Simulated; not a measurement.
Reaction (formal exchange of groups at a B–B bond): `BBC` + `C=C=NCS` → `BCN=C=C` + `CBS`

Program: an electronic-structure code. Geometries: PBE0-D4/def2-TZVP. ΔE: electronic, gas phase. CCSD(T)/CBS is the MP2 limit (def2-TZVPP, def2-QZVPP) plus CCSD(T) − MP2 in def2-TZVPP, frozen cores. Functionals use def2-TZVPP. Each species was taken in one conformer, which may not be the lowest.

```json
{"level": "ωB97X-V", "ΔE (kJ/mol)": "-156.6"}
{"level": "ωB97M-V", "ΔE (kJ/mol)": "-161.4"}
{"level": "PBE", "ΔE (kJ/mol)": "-156.1"}
{"level": "MP2/def2-TZVPP", "ΔE (kJ/mol)": "-168.8"}
{"level": "CCSD/def2-TZVPP", "ΔE (kJ/mol)": "-161.0"}
{"level": "CCSD(T)/def2-TZVPP", "ΔE (kJ/mol)": "-162.3"}
{"level": "MP2/def2-QZVPP", "ΔE (kJ/mol)": "-167.6"}
{"level": "CCSD/CBS(def2)", "ΔE (kJ/mol)": "-159.4"}
```

**Question.** What does CCSD(T)/CBS give? (An estimate is asked.)

**Answer.** The calculation gave: -160.7 kJ/mol. The listed levels differ from it by 4.1, -0.7, 4.6, -8.1, -0.3, -1.6, -6.9, 1.3 kJ/mol.

Largest T1 diagnostic among the species: 0.013.

From PBE to PBE0 (25 % exact exchange), in def2-TZVPP and without D4, ΔE moves by −3.2 kJ/mol. In def2-TZVPP, CCSD(T) changes the Hartree–Fock value by −4.0 kJ/mol (the triples alone add −1.3 kJ/mol) and MP2 changes it by −10.6 kJ/mol.

CCSD(T)/CBS has its own doubt, a few kJ/mol and more with outer-core shells, so smaller differences from it don't rank the levels.

Wall-clock times of runs on species here (8 to 11 atoms): PBE0-D4/def2-TZVPP single point (4 runs), 1.8 to 3.1 s each; CCSD(T)/def2-TZVPP single point (4 runs), 21 s to 8.4 min each. They ran on 2 to 4 threads of Arm Neoverse V1 or Arm Neoverse V2 (where recorded). Some hosts were shared, so the times are rough. The program was a development build.
